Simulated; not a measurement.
Results of a calculation; reference values are marked as such.
Lr2+, 101 electrons, occupied as [Rn] 5f14 7s1.

Code: a radial shooting solver on a logarithmic mesh with Libxc functionals. Model: scalar-relativistic Kohn-Sham, TASK exchange with Perdew-Wang LDA correlation, spin-polarised, spherical densities, finite nucleus; open shells are filled with parallel spins first (spin-orbit coupling, left out, can overturn this in heavy ions); meta-GGA in the generalised Kohn-Sham scheme; Fermi nuclear charge, rms radius 5.95 fm (estimated from 0.836 A^(1/3) + 0.57 fm).

Energy parts (eV):
| part | energy |
|---|---|
| total | -1020258.38 |
| kinetic | 1268387.24 |
| electron-nucleus | -2644722.40 |
| Hartree | 371784.66 |
| exchange-correlation | -15707.88 |

Orbitals (lengths in bohr, moments of r in powers of bohr; r(max) is where P^2 peaks; r(90%) holds 90 % of the orbital's charge):
| orbital | occ. | eigenvalue (eV) | <r^4> | r(max) | <r> | r(90%) |
|---|---|---|---|---|---|---|
| 1s up | 1 | -153947.4 | 1.046e-07 | 0.006492 | 0.01143 | 0.0215 |
| 1s down | 1 | -153947.4 | 1.046e-07 | 0.006492 | 0.01143 | 0.0215 |
| 2s up | 1 | -30186.26 | 0.00001347 | 0.04015 | 0.04792 | 0.0754 |
| 2s down | 1 | -30186.25 | 0.00001347 | 0.04015 | 0.04792 | 0.0754 |
| 2p up | 3 | -23913.47 | 0.00001407 | 0.03566 | 0.04635 | 0.0761 |
| 2p down | 3 | -23913.47 | 0.00001407 | 0.03566 | 0.04635 | 0.0761 |
| 3s up | 1 | -7918.159 | 0.0004747 | 0.1148 | 0.1242 | 0.183 |
| 3s down | 1 | -7918.157 | 0.0004747 | 0.1148 | 0.1242 | 0.183 |
| 3p up | 3 | -6216.574 | 0.0006280 | 0.1206 | 0.1312 | 0.197 |
| 3p down | 3 | -6216.573 | 0.0006280 | 0.1206 | 0.1312 | 0.197 |
| 3d up | 5 | -4989.210 | 0.0004951 | 0.09923 | 0.1202 | 0.186 |
| 3d down | 5 | -4989.208 | 0.0004951 | 0.09923 | 0.1202 | 0.186 |
| 4s up | 1 | -2166.168 | 0.009096 | 0.2544 | 0.2660 | 0.380 |
| 4s down | 1 | -2166.156 | 0.009096 | 0.2544 | 0.2660 | 0.380 |
| 4p up | 3 | -1611.356 | 0.01355 | 0.2778 | 0.2918 | 0.421 |
| 4p down | 3 | -1611.340 | 0.01355 | 0.2778 | 0.2918 | 0.421 |
| 4d up | 5 | -1141.715 | 0.01657 | 0.2802 | 0.3013 | 0.444 |
| 4d down | 5 | -1141.699 | 0.01657 | 0.2802 | 0.3013 | 0.444 |
| 4f up | 7 | -675.4218 | 0.01628 | 0.2386 | 0.2898 | 0.443 |
| 4f down | 7 | -675.4111 | 0.01628 | 0.2386 | 0.2898 | 0.443 |
| 5s up | 1 | -522.8156 | 0.1452 | 0.5152 | 0.5369 | 0.757 |
| 5s down | 1 | -522.8042 | 0.1452 | 0.5153 | 0.5369 | 0.757 |
| 5p up | 3 | -342.8536 | 0.2524 | 0.5798 | 0.6122 | 0.870 |
| 5p down | 3 | -342.8457 | 0.2524 | 0.5798 | 0.6122 | 0.870 |
| 5d up | 5 | -178.6793 | 0.4789 | 0.6439 | 0.7042 | 1.02 |
| 5d down | 5 | -178.6666 | 0.4791 | 0.6438 | 0.7042 | 1.02 |
| 6s down | 1 | -91.1364 | 3.458 | 1.074 | 1.176 | 1.68 |
| 6s up | 1 | -91.0780 | 3.494 | 1.074 | 1.177 | 1.68 |
| 6p up | 3 | -48.3994 | 9.829 | 1.312 | 1.495 | 2.17 |
| 6p down | 3 | -48.2648 | 8.805 | 1.311 | 1.473 | 2.12 |
| 5f up | 7 | -28.5399 | 2.865 | 0.7615 | 0.9810 | 1.55 |
| 5f down | 7 | -28.4889 | 2.672 | 0.7613 | 0.9756 | 1.54 |
| 7s up | 1 | -18.7122 | 144.0 | 2.711 | 2.995 | 4.28 |

The highest occupied level is 7s up at -18.712 eV. Summed over all electrons, <r^2> = 56.51 bohr^2, which gives a Langevin (diamagnetic) susceptibility term of -44.8 x 10^-6 cm^3/mol. The electron density at the nucleus is 1.794e+07 e/bohr^3 (large components only). For comparison, the ionisation energy in NIST's Atomic Spectra Database is 21.80 eV (theoretical). In exact Kohn-Sham theory the highest level is minus the ionisation energy, but local and semilocal functionals leave it too shallow, through self-interaction and a potential that decays too fast; potentials with the right tail come closer.

Empty levels of this run are not shown, since the potential may be unsettled where no density lies.

Run time: the calculation behind this took 0.33 s on one thread of Arm Neoverse V2. The host was shared with other jobs.
